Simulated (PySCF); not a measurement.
Correlation energy of U(82+) (uranium, charge +82)

Starting occupation: [Ne]. Calculation: PySCF 2.14, in an uncontracted even-tempered set (16 s from 19 bohr⁻², ratio 2.6; 14 p from 25 bohr⁻², ratio 2.6; 6 d from 25 bohr⁻², ratio 2.8; 3 f from 520 bohr⁻², ratio 2.8); X2C-1e with screened-nucleus spin-orbit coupling, Gaussian nucleus. Frozen: 1s2; 8 electrons correlated; the 50 highest virtual spinors left out.

MP2 pair energies summed by pair of shells (mhartree):

```tsv
pair	energy	share (%)
2p1/2-2p3/2	-113.33	32.3
2p3/2-2p3/2	-104.35	29.7
2p3/2-2s1/2	-56.64	16.1
2p1/2-2s1/2	-33.55	9.5
2p1/2-2p1/2	-27.59	7.9
2s1/2-2s1/2	-15.94	4.5
```

Total MP2 correlation energy: -351.40 mhartree.

The virtual space was cut to 52 spinors, which keep -289.11 of the -351.40 mhartree of MP2 correlation.

```
  level  correlation energy (mhartree)
   CCSD                        -289.74
    (T)                          -0.01
CCSD(T)                        -289.75
```

Diagnostics: T1 = 1.2e-05, largest double amplitude 0.001.

Cost of the coupled-cluster step: about 19 core-seconds, for 8 occupied and 52 virtual spinors.

The coupled-cluster values are those of the cut space; adding the MP2 remainder, -62.29 mhartree, estimates the full space.

At this charge the one-electron X2C treatment keeps the bare 1/r₁₂, with no two-electron picture change or Breit term. The effect here is smaller than on the frozen 1s shell.
